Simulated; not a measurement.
Species: Md18+. Configuration: [Hg] 5f3 (the NIST ground configuration). Method: scalar-relativistic Kohn-Sham, PBE, spin-unpolarised, spherical densities, point nucleus; computed with a radial shooting solver on a logarithmic mesh with Libxc functionals.

Radial electron density D(r) = 4 pi r^2 rho(r):

| r (bohr) | D(r) (e/bohr) |
|---|---|
| 0.0004969 | 16.24 |
| 0.0006681 | 23.37 |
| 0.000891 | 32.89 |
| 0.001198 | 45.98 |
| 0.001611 | 62.86 |
| 0.002148 | 82.82 |
| 0.002888 | 105.7 |
| 0.003852 | 127.6 |
| 0.005179 | 144.8 |
| 0.006963 | 151.2 |
| 0.009287 | 145.3 |
| 0.01249 | 133.3 |
| 0.01679 | 132.5 |
| 0.02239 | 156.5 |
| 0.0301 | 193.7 |
| 0.04047 | 202.0 |
| 0.05398 | 173.2 |
| 0.07258 | 166.6 |
| 0.0968 | 197.5 |
| 0.1301 | 175.7 |
| 0.175 | 128.6 |
| 0.2334 | 146.9 |
| 0.3138 | 122.8 |
| 0.4218 | 62.33 |
| 0.5626 | 50.56 |
| 0.7564 | 35.17 |
| 1.017 | 12.92 |
| 1.356 | 2.562 |
| 1.824 | 0.1677 |
| 2.432 | 0.002336 |

D(r) has 4 maxima, at r = 0.00696, 0.0368, 0.104, 0.251 bohr, and minima at 0.0148, 0.0649, 0.181 bohr, inside which lie 1.81, 10.68, 30.11 electrons.

Cost: the run behind this took 0.2 s of wall time on one thread (processor not recorded).
